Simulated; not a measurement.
Values are calculated unless marked as measured or tabulated.
Ra, 88 electrons, occupied as [Rn] 7s2 (the NIST ground configuration). Code: a radial shooting solver on a logarithmic mesh with Libxc functionals. Model: scalar-relativistic Kohn-Sham, LDA (Slater exchange, Perdew-Wang correlation), spin-polarised, spherical densities, finite nucleus; Fermi nuclear charge, rms radius 5.7211 fm; hard spherical wall at 20 bohr.

Local quantities along the radius. ELF = 1/(1 + alpha^2) is the electron localisation function; alpha = (tau - tau_W)/tau_unif compares the Pauli kinetic energy density with that of the uniform gas (summed over spins). tau is taken from the large components.

```
   r/bohr * ELF (the largest magnitude, 1, reaches the edge; | marks zero)
 0.001764 |                                                      *
 0.002086 |                                                      *
 0.002449 |                                                      *
 0.002873 |                                                      *
 0.003372 |                                                      *
 0.003957 |                                                      *
 0.004681 |                                                      *
 0.005493 |                                                     *
 0.006446 |                                                     *
 0.007565 |                                                    *
 0.008949 |                                                  *
   0.0105 |                                               *
  0.01232 |                                        *
  0.01446 |                              *
  0.01697 |                      *
  0.02008 |                  *
  0.02356 |                   *
  0.02765 |                         *
  0.03244 |                                 *
  0.03807 |                                      *
  0.04504 |                                        *
  0.05285 |                                    *
  0.06202 |                            *
  0.07278 |                    *
  0.08541 |                   *
    0.101 |                           *
   0.1186 |                                   *
   0.1391 |                                      *
   0.1633 |                                *
   0.1916 |                   *
   0.2267 |                *
    0.266 |                           *
   0.3122 |                                     *
   0.3663 |                                      *
   0.4299 |                               *
   0.5085 |                   *
   0.5967 |                 *
   0.7003 |                           *
   0.8218 |                                   *
   0.9644 |                                *
    1.141 |                       *
    1.339 |                   *
    1.571 |                        *
    1.844 |                                 *
    2.181 |                                   *
    2.559 |                           *
    3.003 |               *
    3.524 |          *
    4.136 |                  *
    4.893 |                                       *
    5.742 |                                                   *
    6.738 |                                                      *
    7.907 |                                                      *
    9.279 |                                                      *
    10.98 |                                                      *
    12.88 |                                                      *
```

On this mesh the ELF has minima near r = 0.020, 0.085, 0.23, 0.60, 1.3, 3.5 bohr, which separate the shells, and maxima near 0.045 (0.74), 0.14 (0.71), 0.37 (0.71), 0.82 (0.65), 2.2 (0.66).

Cost: the calculation behind this took 0.41 s of wall time on one thread (processor not recorded).
